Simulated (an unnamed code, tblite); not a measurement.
Forces on Au(NCMe)Br (C₂H₃AuBrN) at its PBE-D4/def2-SVP geometry. The state is a singlet with charge 0.

In the def2 sets Au takes a core potential; there is no spin–orbit coupling. The xTB rows come from tblite.

GFN1-xTB (tblite), largest force 2.07 eV/Å:

```xyz
8
positions Å, forces eV/Å
Au    1.959    1.985   -0.083    0.212    0.210   -0.009
N     0.562    0.578   -0.023   -1.448   -1.476    0.060
C    -0.257   -0.256    0.011    1.407    1.436   -0.058
C    -1.273   -1.289    0.054   -0.271   -0.278    0.011
H    -2.091   -0.994    0.742    0.424   -0.128   -0.342
H    -0.836   -2.243    0.411   -0.200    0.491   -0.178
H    -1.699   -1.450   -0.957    0.229    0.098    0.501
Br    3.635    3.669   -0.155   -0.352   -0.353    0.015
```

GFN2-xTB (tblite), largest force 2.28 eV/Å:

```
Au 0.162 0.159 -0.007
N -1.599 -1.630 0.066
C 1.018 1.041 -0.041
C 0.171 0.171 -0.008
H 0.489 -0.066 -0.347
H -0.139 0.558 -0.182
H 0.292 0.162 0.502
Br -0.393 -0.394 0.017
```

r2SCAN-D4/def2-TZVP (unnamed code), largest force 1.79 eV/Å:

```
Au 0.093 0.094 -0.004
N -1.250 -1.283 0.051
C 1.163 1.192 -0.047
C -0.227 -0.233 0.009
H 0.421 -0.106 -0.327
H -0.174 0.486 -0.171
H 0.235 0.110 0.478
Br -0.261 -0.261 0.011
```

Wall times with 8 atoms in the input: r2SCAN-D4/def2-TZVP single point in the unnamed code, 4.5 s on 4 threads on Arm Neoverse V2. The hosts were shared, and the unnamed code was a development build.
